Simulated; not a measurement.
All-electron atom: Rn3+ in [Hg] 6p3. Method: scalar-relativistic Kohn-Sham, LDA (Slater exchange, Perdew-Wang correlation), spin-unpolarised, spherical densities, finite nucleus; Fermi nuclear charge, rms radius 5.6915 fm; computed with a radial shooting solver on a logarithmic mesh with Libxc functionals.

Normalised radial functions P(r) = r R(r), r in bohr:

r              5p       6p
0.001649   0.0085   0.0033
0.002581   0.0175   0.0067
0.00404    0.0355   0.0137
0.006273   0.0695   0.0267
0.009818   0.1310   0.0504
0.01537    0.2257   0.0868
0.02405    0.3295   0.1267
0.03735    0.3438   0.1319
0.05845    0.1049   0.0395
0.09149   -0.3579  -0.1384
0.1432    -0.4187  -0.1580
0.2223     0.3584   0.1440
0.348      0.6267   0.2218
0.5447    -0.6216  -0.2766
0.8526    -1.2659  -0.2936
1.334     -0.5695   0.4734
2.072     -0.0797   0.7964
3.243     -0.0023   0.3842
5.076     0.0000   0.0526

5p: eigenvalue -159.25 eV, 3 radial nodes at r = 0.0652, 0.187, 0.450 bohr, <r> = 0.869 bohr, 90 % of the charge inside 1.25 bohr. 6p: eigenvalue -34.904 eV, 4 radial nodes at r = 0.0651, 0.186, 0.436, 1.03 bohr, <r> = 2.16 bohr, 90 % of the charge inside 3.09 bohr.

Timing: the calculation behind this took 0.2 s of wall time on one thread (processor not recorded).
